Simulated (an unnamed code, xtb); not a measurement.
Final energies of SiO(OH)2, multiplicity 1 in kcal/mol relative to the start "trigonal planar", each level at its own relaxed geometry (xtb for GFN2-xTB, else the unnamed code in def2-TZVP; correlated levels with the program's default frozen cores; the unnamed code runs restricted). A few starts can't show that the lowest structure is among them.

MP2 started from a stationary point reached with PBE/def2-TZVP, and so inherits that basin.

The structure taken as zero, at frozen-core MP2/def2-TZVP:

```xyz
6

Si     0.2644     0.0000     0.0118
O      1.7882     0.0000     0.0802
O     -0.7375     1.2718    -0.0331
H     -0.2888     2.1266    -0.0129
O     -0.7375    -1.2718    -0.0331
H     -0.2888    -2.1266    -0.0129
```
Charge 0, spin multiplicity 1.

```tsv
start	ends at MP2 as	GFN2-xTB	PBE	PBE0	MP2
T-shaped	same bonds, trigonal planar (Cs); against the zero: another conformation or arrangement	-2.2	1.4	1.4	1.4
trigonal planar	same bonds, planar with angles of 103°, 128° and 128° (C2v)	0.0	0.0	0.0	0.0
```
